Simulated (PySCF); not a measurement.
# Computed structure and properties of Dy(OCH3)2

System: Dy(OCH3)2 (singlet in the valence; each metal's 4f electrons, 10 of them, lie in its core potential, out of spins and levels); start: template (C2v). Method: PySCF 2.14.0, RKS PBE0, Dy lcecp-0-SVP with ECP56, O def2-SVP, C def2-SVP, H def2-SVP; non-relativistic Hamiltonian with scalar-relativistic core potentials where named; density fitting; no spin-orbit coupling.

Input of the relaxation:

```python
mol = gto.M(atom='''
Dy     0.00000     0.00000    -0.32619
O      1.99920     0.00000     0.56851
C      3.28620     0.00000     1.14451
H      4.03760     0.00000     0.35491
H      3.40790     0.89000     1.76191
H      3.40790    -0.89000     1.76191
O     -1.99920     0.00000     0.56851
C     -3.28620     0.00000     1.14451
H     -4.03760     0.00000     0.35491
H     -3.40790    -0.89000     1.76191
H     -3.40790     0.89000     1.76191''',
    basis={'Dy': 'lcecp-0-SVP', 'O': 'def2-SVP', 'C': 'def2-SVP', 'H': 'def2-SVP'},
    ecp={'Dy': 'lcecp-0-SVP'},
    charge=0, spin=0)
mf = dft.RKS(mol, xc='PBE0')
mf.grids.atom_grid = (50, 194)  # f atoms: unpruned, at least (60, 302)
mf = mf.density_fit()  # fitting sets: Dy AutoAux, O def2-universal-JKFIT, C def2-universal-JKFIT, H def2-universal-JKFIT
mf.conv_tol = 1e-08; mf.max_cycle = 55
mf.kernel(dm0)  # dm0: converged density of the start geometry
# quasi-Newton relaxation in Cartesian coordinates to a largest gradient under 0.00045 Eh/bohr, steps kept in the point group
```

Run from Python with OMP_NUM_THREADS=2; the lines above give its settings. Where DIIS fails, smearing, a level shift and second-order steps follow.
It took 42 s on 2 threads of Arm Neoverse V1, on a shared host, from the converged density of the start.

Course of the relaxation:

```tsv
step	energy above end (eV)	largest force component within the symmetry (eV/Å)
0	0.1987	2.263
1	0.0285	0.590
2	0.0105	0.203
3	0.0071	0.116
4	0.0026	0.101
5	0.0012	0.100
6	0.0001	0.029
7	0.0000	0.004
```

Relaxed geometry (C2v):

```xyz
11

Dy    0.0000    0.0000   -0.2754
O     2.0110    0.0000    0.4884
C     3.2278    0.0000    1.1203
H     4.0836    0.0000    0.4089
H     3.3784    0.8874    1.7744
H     3.3784   -0.8874    1.7744
O    -2.0110    0.0000    0.4884
C    -3.2278    0.0000    1.1203
H    -4.0836    0.0000    0.4089
H    -3.3784   -0.8874    1.7744
H    -3.3784    0.8874    1.7744
```

```
      contact      Å
Dy1–O2 (OCH3)  2.151
Dy1–O7 (OCH3)  2.151
```

On the finer grid (75, 302):

- HOMO: not given (4f levels lie in the core)
- LUMO: not given (4f levels lie in the core)
- Dipole about the centre of mass: 3.93 D
- Set of Mulliken populations of Dy1 outside the core potential: s 2.11, p 6.17, d 0.72, f 0.03
- D3(BJ) dispersion energy (not in the energies): -0.145 eV

```tsv
atom	Mulliken (e)	Löwdin (e)	spin (e)
Dy1	0.97	0.79	0.00
O2	-0.63	-0.43	0.00
C3	0.16	0.04	0.00
H4	-0.01	0.00	0.00
H5	0.00	0.00	0.00
H6	0.00	0.00	0.00
O7	-0.63	-0.43	0.00
C8	0.16	0.04	0.00
H9	-0.01	0.00	0.00
H10	0.00	0.00	0.00
H11	0.00	0.00	0.00
```

The 4f levels lie in the core potential and are missing. Their spin isn't counted.

On the grid (50, 194), as all that follows. Harmonic modes: a minimum within the noise of the softest modes; lowest -20 cm⁻¹ (negative: unstable), highest 2986 cm⁻¹, zero-point energy 2.188 eV.

Taking off one OCH3 (charge -1, singlet; the rest: singlet) in vacuum, both parts rigid, costs 8.73 eV; the small basis without counterpoise inflates it. Most of it is the attraction of opposite charges; other ways to part are cheaper, and one spin state was tried for the rest.

Rigid scan of OCH3 along the line from its metal:

```csv
distance to O2 (Å),energy (eV)
1.85,1.052
1.95,0.402
2.05,0.087
2.15,0.000
2.25,0.064
2.35,0.226
2.55,0.703
2.85,1.529
3.25,2.529
3.75,3.418
```

One start shape was tried, so this needn't be the lowest isomer.

An lcecp potential fixes the number of 4f electrons, so in runs with it no electron can move into or out of that shell; real Dy(II) is rare or takes another configuration.
